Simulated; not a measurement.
Program: an electronic-structure code. Geometries: PBE0-D4/def2-TZVP. ΔE: electronic, gas phase. CBS: MP2 limit from def2 TZ/QZ plus the TZ coupled-cluster correction, frozen cores. For Ge outer-core shells are correlated without core-valence functions, which leaves a few kJ/mol of doubt a bond. Scalar relativity is left out up to krypton. Each species was taken in one conformer, which may not be the lowest.

Reaction (redistribution): `F[Si](Cl)(Cl)S[SiH2]Cl` + `C[S][GeH2][Cl]` → `CS[Si](F)(Cl)Cl` + `Cl[SiH2][S][GeH2][Cl]`

```json
{"level": "MP2/def2-TZVPP", "ΔE (kJ/mol)": "-4.8"}
{"level": "CCSD/def2-TZVPP", "ΔE (kJ/mol)": "-5.0"}
```

(1) What does CCSD(T)/CBS give? (Best estimate.)

Largest T1 diagnostic among the species: 0.011.

## Answers

(1) Computed: -4.4 kJ/mol. The listed levels differ from it by -0.4, -0.6 kJ/mol.

CCSD(T)/CBS has its own doubt, a few kJ/mol and more with outer-core shells, so smaller differences from it don't rank the levels.

Wall-clock times of runs on species here: PBE0-D4/def2-TZVP vibrational analysis (2 runs), 2.1 to 2.9 min each. They ran on 4 threads of Arm Neoverse V2 (where recorded). Some shared hosts; development build.
